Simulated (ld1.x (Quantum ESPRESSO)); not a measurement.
Building the TM semilocal potential for Bi (PBE, scalar-relativistic).

ld1.x (Quantum ESPRESSO) 7.5 was run on this input:

```
&input
   title='Bi', zed=83., rel=1, dft='PBE', iswitch=3,
   config='[Xe] 4f14 5d10 6s2 6p3',
   nld=4, rlderiv=2.30, eminld=-13.0, emaxld=5.0, deld=0.04
 /
 &inputp
   pseudotype=1, tm=.true., lloc=2,
   nlcc=.true., rcore=0.25,
   file_pseudopw='Bi.pp', file_wfcaegen='ae.wfc', file_wfcncgen='nc.wfc'
 /
4
6S  1  0   2.00   0.00  1.85  1.85  0.0
6P  2  1   3.00   0.00  2.10  2.10  0.0
4F  4  3  14.00   0.00  0.50  0.50  0.0
5D  3  2  10.00   0.00  1.15  1.15  0.0
 &test
   configts(1)='4f14 5d10 6s2 6p3'
 /
```

Command:

```bash
ld1.x < Bi.in > Bi.out
```

The program printed (shortened: banner, matrices, multipoles, cross overlaps and the repeated all-electron block are left out):

```
Program LD1 v.7.5
     --------------------------- All-electron run ----------------------------

     Bi
     scalar relativistic calculation

     atomic number is 83.00
     dft =PBE   lsd =0 sic =0 latt =0  beta=0.20 tr2=1.0E-14
     Exchange-correlation= PBE
                           (   1   4   3   4   0   0   0)
     mesh =1283 r(mesh) = 100.09897 a.u. xmin = -7.00 dx = 0.01250
     1 Ry =  13.60569312 eV, c = 137.03599908

     n l     nl                  e(Ry)          e(Ha)          e(eV)
     1 0     1S 1( 2.00)     -6665.5073     -3332.7537    -90688.8472
     2 0     2S 1( 2.00)     -1197.5885      -598.7943    -16294.0217
     2 1     2P 1( 6.00)     -1024.1629      -512.0815    -13934.4465
     3 0     3S 1( 2.00)      -289.0843      -144.5421     -3933.1922
     3 1     3P 1( 6.00)      -239.5522      -119.7761     -3259.2741
     4 0     4S 1( 2.00)       -66.3549       -33.1775      -902.8047
     4 1     4P 1( 6.00)       -50.1307       -25.0653      -682.0624
     3 2     3D 1(10.00)      -189.8837       -94.9419     -2583.5000
     5 0     5S 1( 2.00)       -11.5973        -5.7987      -157.7897
     5 1     5P 1( 6.00)        -7.0454        -3.5227       -95.8579
     4 2     4D 1(10.00)       -31.6089       -15.8044      -430.0605
     4 3     4F 1(14.00)       -11.2154        -5.6077      -152.5933
     5 2     5D 1(10.00)        -1.9905        -0.9953       -27.0822
     6 0     6S 1( 2.00)        -1.0640        -0.5320       -14.4766
     6 1     6P 1( 3.00)        -0.3359        -0.1680        -4.5707

     final scf error:  3.7E-15 reached in  29 iterations

     Etot =  -43061.551493 Ry,  -21530.775746 Ha, -585882.255012 eV

     Ekin =   48864.622193 Ry,   24432.311096 Ha,  664837.054127 eV
     Encl = -107661.855134 Ry,  -53830.927567 Ha,-1464814.162009 eV
     Eh   =   16524.784288 Ry,    8262.392144 Ha,  224831.143949 eV
     Exc  =    -789.102840 Ry,    -394.551420 Ha,  -10736.291080 eV

     normalization and overlap integrals

     s(1S/1S) =  1.000000  <r> =   0.0158  <r2> =    0.0003  r(max) =   0.0096
     s(2S/2S) =  1.000000  <r> =   0.0665  <r2> =    0.0052  r(max) =   0.0561
     s(2P/2P) =  1.000000  <r> =   0.0605  <r2> =    0.0045  r(max) =   0.0471
     s(3S/3S) =  1.000000  <r> =   0.1716  <r2> =    0.0337  r(max) =   0.1582
     s(3P/3P) =  1.000000  <r> =   0.1737  <r2> =    0.0350  r(max) =   0.1582
     s(4S/4S) =  1.000000  <r> =   0.3770  <r2> =    0.1603  r(max) =   0.3565
     s(4P/4P) =  1.000000  <r> =   0.4026  <r2> =    0.1841  r(max) =   0.3748
     s(3D/3D) =  1.000000  <r> =   0.1575  <r2> =    0.0290  r(max) =   0.1295
     s(5S/5S) =  1.000000  <r> =   0.8309  <r2> =    0.7730  r(max) =   0.7739
     s(5P/5P) =  1.000000  <r> =   0.9481  <r2> =    1.0130  r(max) =   0.8553
     s(4D/4D) =  1.000000  <r> =   0.4225  <r2> =    0.2059  r(max) =   0.3795
     s(4F/4F) =  1.000000  <r> =   0.4410  <r2> =    0.2322  r(max) =   0.3434
     s(5D/5D) =  1.000000  <r> =   1.2346  <r2> =    1.7660  r(max) =   1.0316
     s(6S/6S) =  1.000000  <r> =   2.1725  <r2> =    5.3476  r(max) =   1.8798
     s(6P/6P) =  1.000000  <r> =   3.0603  <r2> =   10.8777  r(max) =   2.4441

     ------------------------ End of All-electron run ------------------------

     --------------------- Generating NC pseudopotential ---------------------

      Generating local pot.: lloc=2, matching radius rcloc =   1.1500

      Computing core charge for nlcc:

       r > 0.25 : true rho core
       r < 0.25 : rho core = a sin(br)/r    a= 267.15  b=   8.59

      Integrated core pseudo-charge :  32.95

      Wfc   6S  rcut= 1.833  Using Troullier-Martins method

      Wfc   6P  rcut= 2.077  Using Troullier-Martins method

      Wfc   4F  rcut= 0.500  Using Troullier-Martins method

     ------------------- End of pseudopotential generation -------------------

     Computing logarithmic derivative in   2.31042
     Computing logarithmic derivative in   2.31042
     Computing the partial wave expansion
     R is outside the sphere for l=    0 j= 0.00
     R is outside the sphere for l=    1 j= 0.00
       no projector for channel:   2
     R is outside the sphere for l=    3 j= 0.00

     ---------------------- Testing the pseudopotential ----------------------

     Bi
     scalar relativistic calculation

     atomic number is 83.00   valence charge is 29.00
     dft =PBE   lsd =0 sic =0 latt =0  beta=0.20 tr2=1.0E-14
     mesh =1283 r(mesh) = 100.09897 xmin = -7.00 dx = 0.01250

     n l     nl             e AE (Ry)        e PS (Ry)    De AE-PS (Ry)
     4 3     4F   1(14.00)      -11.21540      -11.21388       -0.00152
     3 2     5D   1(10.00)       -1.99050       -1.99050       -0.00000
     1 0     6S   1( 2.00)       -1.06401       -1.06402        0.00001
     2 1     6P   1( 3.00)       -0.33594       -0.33594       -0.00000

     eps = 9.2E-15  iter =  6

     Etot =  -43061.551493 Ry,  -21530.775746 Ha, -585882.255012 eV
     Etotps = -1159.312348 Ry,    -579.656174 Ha,  -15773.248043 eV

     Ekin =    1690.671157 Ry,     845.335578 Ha,   23002.752929 eV
     Encl =   -1918.659168 Ry,    -959.329584 Ha,  -26104.687843 eV
     Ehrt =     837.929106 Ry,     418.964553 Ha,   11400.606272 eV
     Ecxc =    -263.967292 Ry,    -131.983646 Ha,   -3591.457965 eV
     (Ecc =    -150.981257 Ry,     -75.490628 Ha,   -2054.204647 eV)
     Epseu=   -1505.286151 Ry,    -752.643076 Ha,  -20480.461436 eV

     ---------------------- End of pseudopotential test ----------------------
```

Generation and configuration tests took about 2.5 s on one core of a shared server CPU.

Transferability test of the new file with ld1.x, input:

```
&input
   title='Bi', zed=83., rel=1, dft='PBE', iswitch=2,
   config='[Xe] 4f14 5d10 6s2 6p3'
 /
 &test
   file_pseudo='Bi.pp', nconf=8,
   configts(1)='4f14 5d10 6s2 6p3',
   configts(2)='4f14 5d10 6s2 6p2',
   configts(3)='4f14 5d10 6s2 6p1',
   configts(4)='4f14 5d10 6s2 6p0',
   configts(5)='4f14 5d10 6s1 6p0',
   configts(6)='4f14 5d10 6s1 6p4',
   configts(7)='4f14 5d10 6s0 6p5',
   configts(8)='4f14 5d10 6s1 6p3'
 /
```

```bash
ld1.x < Bi.test.in > Bi.test.out
```

Pseudopotential blocks of its output, shortened (energy terms left out):

```
     ---------------------- Testing the pseudopotential ----------------------

     n l     nl             e AE (Ry)        e PS (Ry)    De AE-PS (Ry)
     4 3     4F   1(14.00)      -11.21540      -11.21388       -0.00152
     3 2     5D   1(10.00)       -1.99050       -1.99050       -0.00000
     1 0     6S   1( 2.00)       -1.06401       -1.06402        0.00001
     2 1     6P   1( 3.00)       -0.33594       -0.33594       -0.00000

     eps = 3.2E-15  iter = 26

     Etot =  -43061.551493 Ry,  -21530.775746 Ha, -585882.255012 eV
     Etotps = -1159.312351 Ry,    -579.656175 Ha,  -15773.248081 eV

     ---------------------- End of pseudopotential test ----------------------

          ---------------------- Testing the pseudopotential ----------------------

     n l     nl             e AE (Ry)        e PS (Ry)    De AE-PS (Ry)
     4 3     4F   1(14.00)      -11.81486      -11.80386       -0.01100  !
     3 2     5D   1(10.00)       -2.58649       -2.58315       -0.00334
     1 0     6S   1( 2.00)       -1.62502       -1.62454       -0.00048
     2 1     6P   1( 2.00)       -0.84073       -0.84063       -0.00011

     eps = 8.8E-15  iter = 25

     Etot =  -43060.969920 Ry,  -21530.484960 Ha, -585874.342310 eV
     Etotps = -1158.730574 Ry,    -579.365287 Ha,  -15765.332598 eV
     dEtot_ae =       0.581573 Ry
     dEtot_ps =       0.581777 Ry,   Delta E=      -0.000204 Ry

     ---------------------- End of pseudopotential test ----------------------

          ---------------------- Testing the pseudopotential ----------------------

     n l     nl             e AE (Ry)        e PS (Ry)    De AE-PS (Ry)
     4 3     4F   1(14.00)      -12.51002      -12.48314       -0.02688  !
     3 2     5D   1(10.00)       -3.27313       -3.26524       -0.00790  !
     1 0     6S   1( 2.00)       -2.25679       -2.25611       -0.00068
     2 1     6P   1( 1.00)       -1.41074       -1.41100        0.00026

     eps = 7.5E-15  iter = 25

     Etot =  -43059.849300 Ry,  -21529.924650 Ha, -585859.095501 eV
     Etotps = -1157.609408 Ry,    -578.804704 Ha,  -15750.078356 eV
     dEtot_ae =       1.702193 Ry
     dEtot_ps =       1.702943 Ry,   Delta E=      -0.000751 Ry

     ---------------------- End of pseudopotential test ----------------------

          ---------------------- Testing the pseudopotential ----------------------

     n l     nl             e AE (Ry)        e PS (Ry)    De AE-PS (Ry)
     4 3     4F   1(14.00)      -13.28057      -13.23266       -0.04791  !
     3 2     5D   1(10.00)       -4.02884       -4.01640       -0.01244  !
     1 0     6S   1( 2.00)       -2.93979       -2.94004        0.00024
     2 1     6P   1( 0.00)       -2.02934       -2.03132        0.00198

     eps = 6.0E-15  iter = 25

     Etot =  -43058.133641 Ry,  -21529.066820 Ha, -585835.752762 eV
     Etotps = -1155.891949 Ry,    -577.945974 Ha,  -15726.711137 eV
     dEtot_ae =       3.417852 Ry
     dEtot_ps =       3.420402 Ry,   Delta E=      -0.002550 Ry

     ---------------------- End of pseudopotential test ----------------------

          ---------------------- Testing the pseudopotential ----------------------

     n l     nl             e AE (Ry)        e PS (Ry)    De AE-PS (Ry)
     4 3     4F   1(14.00)      -14.24540      -14.16882       -0.07659  !
     3 2     5D   1(10.00)       -4.95803       -4.94171       -0.01632  !
     1 0     6S   1( 1.00)       -3.74284       -3.74478        0.00194
     2 1     6P   1( 0.00)       -2.75312       -2.75794        0.00482

     eps = 3.0E-15  iter = 25

     Etot =  -43054.796417 Ry,  -21527.398209 Ha, -585790.347524 eV
     Etotps = -1152.552440 Ry,    -576.276220 Ha,  -15681.274807 eV
     dEtot_ae =       6.755076 Ry
     dEtot_ps =       6.759911 Ry,   Delta E=      -0.004835 Ry

     ---------------------- End of pseudopotential test ----------------------

          ---------------------- Testing the pseudopotential ----------------------

     n l     nl             e AE (Ry)        e PS (Ry)    De AE-PS (Ry)
     4 3     4F   1(14.00)      -11.34526      -11.33942       -0.00583  !
     3 2     5D   1(10.00)       -2.10951       -2.10999        0.00048
     1 0     6S   1( 1.00)       -1.13925       -1.13934        0.00009
     2 1     6P   1( 4.00)       -0.38533       -0.38500       -0.00033

     eps = 3.6E-15  iter = 26

     Etot =  -43060.810449 Ry,  -21530.405225 Ha, -585872.172598 eV
     Etotps = -1158.570933 Ry,    -579.285467 Ha,  -15763.160579 eV
     dEtot_ae =       0.741044 Ry
     dEtot_ps =       0.741418 Ry,   Delta E=      -0.000374 Ry

     ---------------------- End of pseudopotential test ----------------------

          ---------------------- Testing the pseudopotential ----------------------

     n l     nl             e AE (Ry)        e PS (Ry)    De AE-PS (Ry)
     4 3     4F   1(14.00)      -11.46903      -11.45923       -0.00980  !
     3 2     5D   1(10.00)       -2.22189       -2.22289        0.00100
     1 0     6S   1( 0.00)       -1.20873       -1.20884        0.00011
     2 1     6P   1( 5.00)       -0.43113       -0.43042       -0.00071

     eps = 8.6E-15  iter = 24

     Etot =  -43060.044661 Ry,  -21530.022330 Ha, -585861.753514 eV
     Etotps = -1157.804393 Ry,    -578.902196 Ha,  -15752.731261 eV
     dEtot_ae =       1.506832 Ry
     dEtot_ps =       1.507958 Ry,   Delta E=      -0.001126 Ry

     ---------------------- End of pseudopotential test ----------------------

          ---------------------- Testing the pseudopotential ----------------------

     n l     nl             e AE (Ry)        e PS (Ry)    De AE-PS (Ry)
     4 3     4F   1(14.00)      -11.94878      -11.93323       -0.01554  !
     3 2     5D   1(10.00)       -2.70890       -2.70580       -0.00310
     1 0     6S   1( 1.00)       -1.70451       -1.70389       -0.00062
     2 1     6P   1( 3.00)       -0.89849       -0.89788       -0.00060

     eps = 4.6E-15  iter = 25

     Etot =  -43060.174780 Ry,  -21530.087390 Ha, -585863.523874 eV
     Etotps = -1157.935474 Ry,    -578.967737 Ha,  -15754.514709 eV
     dEtot_ae =       1.376713 Ry
     dEtot_ps =       1.376877 Ry,   Delta E=      -0.000164 Ry

     ---------------------- End of pseudopotential test ----------------------
```
